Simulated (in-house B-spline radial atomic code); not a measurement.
Rn. Computed with a B-spline radial atomic code. Model: non-relativistic spherical atom: semilocal Troullier-Martins pseudo-atom, one channel per l, against all electrons, high spin, G0W0 and RPA with empty states to l = 8, local potential for every l without a channel, a model core (radius 0 = none) keeps its share of the functional.

The core holds an angular momentum without a channel of its own, so the local potential lets valence electrons into it.

Without relativity these are model numbers for so heavy an element.

What the tables leave out is listed at the end.

The pseudopotential gives back the lowest level of each angular momentum of its own functional in the configuration it was made in; a second state of the same l is only approximately right. Exact exchange, RPA and GW see the smooth pseudo-orbitals and miss the exchange with the core, for which the functional's share stands in. The column with an uncorrelated core keeps all orbitals and exact exchange, and so separates missing core correlation from pseudisation. Only the three outermost levels and the lowest empty one were computed. RPA here is direct RPA, with no exchange kernel, and its energies carry an (l + 1/2)⁻⁴ tail. A hybrid on a potential with a model core restores only its own semilocal share of the core's exchange.

Command:
```bash
python run_psgw.py task.json out
```
Settings (lengths in bohr, energies in hartree):
```
Z                      86
electrons              86
configuration          [Xe] 4f14 5d10 6s2 6p6
generated_in           [Xe] 4f14 5d10 6s2 6p6
functional             lda,vwn
core_shells            12
radius_factor          1
core_correction        False
```

Time taken, with all properties: 52 s on 1 thread of Arm Neoverse N1 (shared host).

Given: made with LDA VWN5; model core radius 0 bohr; local radius 1.109 bohr; mean-field start LDA VWN5.

Valence shells of the generating configuration: 5d, 6s, 6p.

Channel: s 1.841, p 2.118, d 0.931 (radii in bohr).

Computed: largest level miss in the spin-unpolarised generating configuration 0 eV; valence RPA correlation energy all-electron orbitals -1.0064 hartree; valence RPA correlation energy pseudo -1.4033 hartree; all-electron RPA polarisability, core included 31.101 bohr³.

```tsv
level	occupied	mean-field all-electron (eV)	mean-field pseudo minus all (eV)	G0W0 all-electron (eV)	G0W0 uncorrelated core minus all (eV)	G0W0 pseudo minus all (eV)	exchange self-energy all-electron (eV)	exchange self-energy pseudo (eV)
6p	1	-7.9778	0	-11.669	0.052	-0.545	-17.656	-16.511
```

**Question.** What is the pseudo-atom RPA polarisability?

**Answer.** 31.031 bohr³.

Given: mean-field start PBE0.

Computed: valence RPA correlation energy all-electron orbitals -0.95032 hartree; valence RPA correlation energy pseudo -1.3375 hartree; all-electron RPA polarisability, core included 27.521 bohr³.

```
level  occupied  mean-field all-electron (eV)  mean-field pseudo minus all (eV)  G0W0 all-electron (eV)  G0W0 uncorrelated core minus all (eV)  G0W0 pseudo minus all (eV)  exchange self-energy all-electron (eV)  exchange self-energy pseudo (eV)
   6p         1                       -9.0281                            -0.103                 -11.891                                  0.054                      -0.409                                 -17.576                           -16.788
```

**Question.** What is the pseudo-atom RPA polarisability?

**Answer.** 26.461 bohr³.

Given: mean-field start Hartree-Fock.

Computed: valence RPA correlation energy all-electron orbitals -0.82085 hartree; valence RPA correlation energy pseudo -1.1743 hartree; pseudo-atom RPA polarisability 18.959 bohr³.

```json
{"level": "6p", "occupied": "1", "mean-field all-electron (eV)": "-11.647", "mean-field pseudo minus all (eV)": "-0.57", "G0W0 all-electron (eV)": "-12.317", "G0W0 uncorrelated core minus all (eV)": "0.056", "G0W0 pseudo minus all (eV)": "-0.002", "exchange self-energy all-electron (eV)": "-17.347", "exchange self-energy pseudo (eV)": "-17.445"}
{"level": "6s", "occupied": "1", "mean-field all-electron (eV)": "-23.783", "mean-field pseudo minus all (eV)": "-0.411", "G0W0 all-electron (eV)": "-22.239", "G0W0 uncorrelated core minus all (eV)": "0.098", "G0W0 pseudo minus all (eV)": "-0.273", "exchange self-energy all-electron (eV)": "-23.339", "exchange self-energy pseudo (eV)": "-22.439"}
```

**Question.** What is the all-electron RPA polarisability, core included?

**Answer.** 21.852 bohr³.

Among the listed levels the largest G0W0 shift of the pseudo-atom is -0.55 eV, for 6p on the LDA VWN5 start, while leaving the core uncorrelated moves that level by +0.05 eV. So pseudisation and the lost core exchange, not the missing core correlation, make the error. Not in the tables (levels of low weight, unsolved or above zero; the highest and the empty levels are kept at any weight): on LDA the G0W0 levels 6s (pseudo minus all -0.91 eV, weights 0.10 and 0.09), 5d (pseudo minus all +2.90 eV, weights 0.11 and 0.59); on PBE0 the G0W0 levels 6s (pseudo minus all -0.32 eV, weights 0.22 and 0.23), 5d (pseudo minus all +4.17 eV, weights 0.12 and 0.70); on Hartree-Fock the G0W0 levels 5d (pseudo minus all +4.89 eV, weights 0.34 and 0.16).
